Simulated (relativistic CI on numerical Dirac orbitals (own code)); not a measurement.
# Cn44+: q coefficients and field-shift factors

Method of calculation: Dirac-Coulomb-Breit CI, orbitals from a KLI potential per configuration, derivatives by finite differences, unscaled Slater integrals, QED left out (own radial code, finite nucleus).

Configurations in the expansion (outside the closed core [Kr] 4d10 4f14): 5s2 5p6, 5s2 5p5 5d, 5s2 5p5 5f, 5s 5p6 5d, 5s 5p6 5f, 5p6 5d2, 5p5 5d3, 5p5 5d2 5f. Double excitations out of closed p, d and f shells are left out; levels of such configurations are missing from the list, as are those of other unlisted configurations, and high levels can miss mixing partners.

With x = (α/α₀)² − 1 an excitation energy changes as ω = ω₀ + qx; K = 2q/ω₀ is the relative enhancement. Terms are leading LS components, so labels can repeat. The field-shift factor is F = δν/δ⟨r²⟩ for the transition from the lowest level.

Lowest level 5s2 5p6 1S_0.

```tsv
Level	ω₀ (cm⁻¹)	q (cm⁻¹)	F (GHz/fm²)
5s2 5p5 5d 3P°_0	1302689	94110	267
5s2 5p5 5d 3P°_1	1344837	104400	273
5s2 5p5 5d 3F°_3	1358942	96710	260
5s2 5p5 5d 3D°_2	1368261	96490	268
5s2 5p5 5d 3F°_4	1673489	447600	384
5s2 5p5 5d 1D°_2	1691446	447000	399
5s2 5p5 5d 3D°_3	1729344	445600	405
5s2 5p5 5d 1P°_1	1866457	460300	360
5s2 5p5 5f 3D_1	3391074	484900	312
5s2 5p5 5f 3D_2	3431505	476900	482
5s2 5p5 5f 3G_4	3438910	443800	697
5s2 5p5 5d 3F°_2	3442562	3.791e+06	-7120
5s2 5p5 5f 3F_3	3458118	446600	684
```

At this charge energies of transitions that change n are usually good to better than 1 %, and those within a shell (Δn = 0) to a few per cent.

(1) Which transition from the lowest level has the largest |K|?

Answers

(1) 5s2 5p5 5d 3F°_2 at 3442562 cm⁻¹, K = 2.2.
